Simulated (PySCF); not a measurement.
**One change at a time: excitation energies**

The calculation used TDDFT PBE0/def2-SVPD, vertical, gas phase, core orbitals frozen in the response in PySCF 2.14.0, density-fitted response routines. Geometries: GFN2-xTB; one conformer of each isolated species. Triplets are in the Tamm–Dancoff approximation. Ions are computed without counter-ions or solvent.

Parent: `CCCC[PH2+]C`, with lowest singlet excitation energy 7.84 eV, S1–T1 gap 0.16 eV, mean static polarisability 79.5 au, HOMO energy -13.16 eV, HOMO–LUMO gap 8.79 eV, lowest triplet energy 7.69 eV. Its spectrum: 158 nm (f 0.027); 158 nm (f 0.002); 154 nm (f 0.006); 154 nm (f 0.017); 151 nm (f 0.001).

Shifts from the parent:

| change | SMILES | Δ S1 (eV) | Δ S1−T1 (eV) | Δ α (au) | Δ HOMO (eV) | Δ gap (eV) | Δ T1 (eV) |
| --- | --- | --- | --- | --- | --- | --- | --- |
| nBu replaced by CH2CH2CF3 | C[PH2+]CCC(F)(F)F | +1.50 | +0.31 | -11.3 | -1.80 | +1.69 | +1.19 |
| nBu replaced by 2-thienyl | C[PH2+]c1cccs1 | -2.69 | +1.43 | +12.4 | +1.58 | -2.88 | -4.12 |
| nBu replaced by vinyl | C=C[PH2+]C | -0.54 | +2.86 | -24.6 | -0.35 | -1.17 | -3.40 |
| nBu replaced by C2H5 | CC[PH2+]C | +1.11 | +0.30 | -23.9 | -1.55 | +1.43 | +0.81 |
| nBu replaced by Ph | C[PH2+]c1ccccc1 | -2.62 | +1.04 | +17.4 | +1.48 | -2.50 | -3.66 |
| nBu replaced by propenyl | C/C=C\[PH2+]C | -1.41 | +2.17 | -12.5 | +0.43 | -1.78 | -3.58 |

(1) Predict the same shifts for this change: nBu replaced by CH2CN (`C[PH2+]CC#N`).

Answers

(1) Δ lowest singlet excitation energy -0.56 eV, Δ S1–T1 gap +0.97 eV, Δ mean static polarisability -23.4 au, Δ HOMO energy -1.17 eV, Δ HOMO–LUMO gap +0.21 eV, Δ lowest triplet energy -1.52 eV. Spectrum: 7.29 eV (f 0.000); 7.70 eV (f 0.030); 7.87 eV (f 0.000); 8.05 eV (f 0.012); 8.15 eV (f 0.005). S1 falls most with nBu replaced by 2-thienyl (-2.69 eV), and it rises most with nBu replaced by CH2CH2CF3 (+1.50 eV). S1 is simply the lowest singlet of each species and needn't be the same kind of state throughout. Over these 7 changes the shifts of S1 and of the HOMO–LUMO gap correlate with r = 0.97.

Lowest levels of each derivative:
- `C[PH2+]CCC(F)(F)F`: 9.35 eV (f 0.001); 9.42 eV (f 0.006); 9.54 eV (f 0.048)
- `C[PH2+]c1cccs1`: 5.16 eV (f 0.142); 5.55 eV (f 0.139); 5.90 eV (f 0.005)
- `C=C[PH2+]C`: 7.30 eV (f 0.410); 7.49 eV (f 0.001); 7.70 eV (f 0.022)
- `CC[PH2+]C`: 8.96 eV (f 0.030); 9.06 eV (f 0.015); 9.13 eV (f 0.001)
- `C[PH2+]c1ccccc1`: 5.23 eV (f 0.020); 5.77 eV (f 0.136); 6.42 eV (f 0.026)
- `C[PH2+]CC#N`: 7.29 eV (f 0.000); 7.70 eV (f 0.030); 7.87 eV (f 0.000)
- `C/C=C\[PH2+]C`: 6.43 eV (f 0.313); 7.04 eV (f 0.002); 7.25 eV (f 0.001)

Timing: 8 timed runs behind this (TDDFT PBE0/def2-SVPD; inputs of 12 to 20 atoms) needed 14 to 87 s of wall time each (median 42 s), on one thread of various Arm Neoverse processors (where recorded). Some hosts were shared with other jobs, which can slow a run.
